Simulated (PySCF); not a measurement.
CH6AlFO3, neutral, multiplicity 1.

```xyz
12

Al    -0.0941     0.5610    -0.2618
F      1.1922     1.6195    -0.4515
O     -1.0489     0.7846     1.1469
H     -1.0684     1.6107     1.6298
O     -0.7712    -0.1024    -1.7069
H     -0.9504     0.3863    -2.5095
C      0.2737    -1.9380     1.3025
O      0.5718    -1.2148     0.1095
H     -0.7470    -2.3443     1.2668
H      0.3285    -1.2202     2.1278
H      1.0074    -2.7447     1.4382
H      0.2677    -1.6679    -0.6963
```

The structure is a stationary point at PBE0-D3(BJ)/def2-SVP. The values are those of a single conformer.

Computed with HF/pcSseg-1 in PySCF. Non-relativistic, no solvent.

Computed absolute GIAO shielding of each atom: isotropic value and principal components (ppm):
| atom | σ(iso) | σ11 | σ22 | σ33 | span |
|---|---|---|---|---|---|
| Al1 | 538.8 | 482.3 | 551.7 | 582.4 | 100.1 |
| F2 | 404.1 | 367.0 | 379.6 | 465.7 | 98.7 |
| O3 | 341.6 | 320.2 | 334.9 | 369.6 | 49.4 |
| H4 | 30.9 | 22.2 | 23.6 | 46.8 | 24.6 |
| O5 | 337.3 | 313.2 | 319.1 | 379.4 | 66.2 |
| H6 | 30.9 | 22.0 | 23.2 | 47.4 | 25.4 |
| C7 | 139.5 | 113.0 | 120.0 | 185.5 | 72.4 |
| O8 | 327.4 | 279.3 | 318.6 | 384.4 | 105.1 |
| H9 | 27.9 | 24.0 | 25.6 | 34.2 | 10.2 |
| H10 | 27.4 | 22.5 | 27.2 | 32.5 | 10.0 |
| H11 | 28.1 | 23.5 | 25.7 | 35.0 | 11.5 |
| H12 | 27.9 | 16.4 | 25.8 | 41.5 | 25.1 |
